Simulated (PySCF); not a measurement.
# Ionisation energy of Np⁷³⁺ by level of theory

Np⁷³⁺ [Ar] 3d2 (3F) → Np⁷⁴⁺ [Ar] 3d1 (2D), as a difference of total energies. Calculation: PySCF 2.14, in an uncontracted even-tempered set (17 s from 25 bohr⁻², ratio 2.5; 13 p from 32 bohr⁻², ratio 2.5; 7 d from 32 bohr⁻², ratio 2.5; 4 f from 110 bohr⁻², ratio 2.7; 3 g from 170 bohr⁻², ratio 2.7); scalar relativity by spin-free X2C-1e. Correlated levels: outer shells: [Ne] frozen; virtual orbitals above 40 to 60 times the deepest correlated orbital energy dropped. The calculations carry no spin-orbit coupling.

```json
{"method": "UHF", "ionisation energy (eV)": "9149.8"}
{"method": "LDA", "ionisation energy (eV)": "9145.8"}
{"method": "PBE", "ionisation energy (eV)": "9148.1"}
{"method": "PBE0", "ionisation energy (eV)": "9148.9"}
{"method": "r2SCAN", "ionisation energy (eV)": "9151.6"}
{"method": "PBEsol", "ionisation energy (eV)": "9146.6"}
{"method": "TPSSh", "ionisation energy (eV)": "9148.4"}
{"method": "MP2 (outer shells)", "ionisation energy (eV)": "9149.4"}
{"method": "SCS-MP2 (outer shells)", "ionisation energy (eV)": "9149.3"}
```

Spin-orbit coupling is strong in these open shells (close to jj coupling). The scalar numbers leave it out and a first-order estimate fails, so it can dominate the gap to the real levels.

Breit and QED terms and the two-electron picture change are absent.

For comparison: 9270 ± 90 eV (theoretical estimate listed by NIST; NIST Atomic Spectra Database, ionization energies).
